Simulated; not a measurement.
Values are calculated unless marked as measured or tabulated.
Lr+, 102 electrons, occupied as [Rn] 5f14 7s2.

Level of theory: Dirac Kohn-Sham, LDA (Slater exchange, Perdew-Wang correlation), spin-unpolarised, spherical densities, point nucleus (a radial shooting solver on a logarithmic mesh with Libxc functionals).

Energy parts (eV):
part                       energy
total                 -1027690.31
kinetic                1366174.18
electron-nucleus      -2753799.46
Hartree                 375626.95
exchange-correlation    -15691.97

Orbitals (lengths in bohr, moments of r in powers of bohr; <r^-3> diverges for s and p1/2; r(max) is where P^2 peaks):
[
 {"orbital": "1s1/2", "occ.": "2", "eigenvalue (eV)": "-153744.8", "<r^4>": "1.036e-07", "r(max)": "0.006456", "<1/r>": "154.6", "<r^-3>": "-"},
 {"orbital": "2s1/2", "occ.": "2", "eigenvalue (eV)": "-30040.85", "<r^4>": "0.00001319", "r(max)": "0.04034", "<1/r>": "40.18", "<r^-3>": "-"},
 {"orbital": "2p1/2", "occ.": "2", "eigenvalue (eV)": "-29050.78", "<r^4>": "7.267e-06", "r(max)": "0.02770", "<1/r>": "39.94", "<r^-3>": "-"},
 {"orbital": "2p3/2", "occ.": "4", "eigenvalue (eV)": "-22211.74", "<r^4>": "0.00001721", "r(max)": "0.03821", "<1/r>": "26.00", "<r^-3>": "53660"},
 {"orbital": "3s1/2", "occ.": "2", "eigenvalue (eV)": "-7847.937", "<r^4>": "0.0004706", "r(max)": "0.1149", "<1/r>": "14.33", "<r^-3>": "-"},
 {"orbital": "3p1/2", "occ.": "2", "eigenvalue (eV)": "-7402.070", "<r^4>": "0.0003909", "r(max)": "0.1056", "<1/r>": "14.18", "<r^-3>": "-"},
 {"orbital": "3p3/2", "occ.": "4", "eigenvalue (eV)": "-5779.987", "<r^4>": "0.0007296", "r(max)": "0.1262", "<1/r>": "10.47", "<r^-3>": "14000"},
 {"orbital": "3d3/2", "occ.": "4", "eigenvalue (eV)": "-5114.404", "<r^4>": "0.0004478", "r(max)": "0.09606", "<1/r>": "10.38", "<r^-3>": "2522"},
 {"orbital": "3d5/2", "occ.": "6", "eigenvalue (eV)": "-4811.061", "<r^4>": "0.0005297", "r(max)": "0.1013", "<1/r>": "9.733", "<r^-3>": "1800"},
 {"orbital": "4s1/2", "occ.": "2", "eigenvalue (eV)": "-2129.598", "<r^4>": "0.009076", "r(max)": "0.2546", "<1/r>": "6.129", "<r^-3>": "-"},
 {"orbital": "4p1/2", "occ.": "2", "eigenvalue (eV)": "-1923.276", "<r^4>": "0.008994", "r(max)": "0.2498", "<1/r>": "6.001", "<r^-3>": "-"},
 {"orbital": "4p3/2", "occ.": "4", "eigenvalue (eV)": "-1476.848", "<r^4>": "0.01557", "r(max)": "0.2885", "<1/r>": "4.728", "<r^-3>": "3928"},
 {"orbital": "4d3/2", "occ.": "4", "eigenvalue (eV)": "-1162.077", "<r^4>": "0.01531", "r(max)": "0.2747", "<1/r>": "4.560", "<r^-3>": "680.9"},
 {"orbital": "4d5/2", "occ.": "6", "eigenvalue (eV)": "-1084.525", "<r^4>": "0.01762", "r(max)": "0.2852", "<1/r>": "4.331", "<r^-3>": "470.4"},
 {"orbital": "4f5/2", "occ.": "6", "eigenvalue (eV)": "-669.3398", "<r^4>": "0.01577", "r(max)": "0.2363", "<1/r>": "4.102", "<r^-3>": "123.8"},
 {"orbital": "4f7/2", "occ.": "8", "eigenvalue (eV)": "-647.4142", "<r^4>": "0.01685", "r(max)": "0.2407", "<1/r>": "4.017", "<r^-3>": "113.9"},
 {"orbital": "5s1/2", "occ.": "2", "eigenvalue (eV)": "-504.8654", "<r^4>": "0.1430", "r(max)": "0.5144", "<1/r>": "2.799", "<r^-3>": "-"},
 {"orbital": "5p1/2", "occ.": "2", "eigenvalue (eV)": "-418.4326", "<r^4>": "0.1634", "r(max)": "0.5237", "<1/r>": "2.680", "<r^-3>": "-"},
 {"orbital": "5p3/2", "occ.": "4", "eigenvalue (eV)": "-299.0768", "<r^4>": "0.2884", "r(max)": "0.5998", "<1/r>": "2.185", "<r^-3>": "1042"},
 {"orbital": "5d3/2", "occ.": "4", "eigenvalue (eV)": "-175.5304", "<r^4>": "0.4303", "r(max)": "0.6307", "<1/r>": "1.967", "<r^-3>": "156.4"},
 {"orbital": "5d5/2", "occ.": "6", "eigenvalue (eV)": "-158.1312", "<r^4>": "0.5070", "r(max)": "0.6541", "<1/r>": "1.872", "<r^-3>": "105.6"},
 {"orbital": "6s1/2", "occ.": "2", "eigenvalue (eV)": "-78.8709", "<r^4>": "3.419", "r(max)": "1.071", "<1/r>": "1.160", "<r^-3>": "-"},
 {"orbital": "6p1/2", "occ.": "2", "eigenvalue (eV)": "-52.6401", "<r^4>": "5.440", "r(max)": "1.155", "<1/r>": "1.032", "<r^-3>": "-"},
 {"orbital": "6p3/2", "occ.": "4", "eigenvalue (eV)": "-34.0344", "<r^4>": "12.35", "r(max)": "1.380", "<1/r>": "0.8153", "<r^-3>": "147.7"},
 {"orbital": "5f5/2", "occ.": "6", "eigenvalue (eV)": "-21.0988", "<r^4>": "2.849", "r(max)": "0.7565", "<1/r>": "1.367", "<r^-3>": "15.84"},
 {"orbital": "5f7/2", "occ.": "8", "eigenvalue (eV)": "-18.4387", "<r^4>": "3.436", "r(max)": "0.7732", "<1/r>": "1.322", "<r^-3>": "14.03"},
 {"orbital": "7s1/2", "occ.": "2", "eigenvalue (eV)": "-11.7684", "<r^4>": "185.2", "r(max)": "2.754", "<1/r>": "0.3987", "<r^-3>": "-"},
 {"orbital": "6d3/2", "occ.": "0", "eigenvalue (eV)": "-8.9161", "<r^4>": "104.5", "r(max)": "1.927", "<1/r>": "0.5074", "<r^-3>": "8.624"},
 {"orbital": "6d5/2", "occ.": "0", "eigenvalue (eV)": "-8.0145", "<r^4>": "138.5", "r(max)": "2.069", "<1/r>": "0.4698", "<r^-3>": "5.249"},
 {"orbital": "7p1/2", "occ.": "0", "eigenvalue (eV)": "-7.3680", "<r^4>": "435.6", "r(max)": "3.355", "<1/r>": "0.3209", "<r^-3>": "-"},
 {"orbital": "7p3/2", "occ.": "0", "eigenvalue (eV)": "-5.7232", "<r^4>": "843.3", "r(max)": "4.040", "<1/r>": "0.2694", "<r^-3>": "14.17"}
]

The highest occupied level is 7s1/2 at -11.768 eV. Summed over all electrons, <r^2> = 69.75 bohr^2, which gives a Langevin (diamagnetic) susceptibility term of -55.2 x 10^-6 cm^3/mol.

Timing: the run behind this took 0.22 s (wall time) on one thread (processor not recorded).
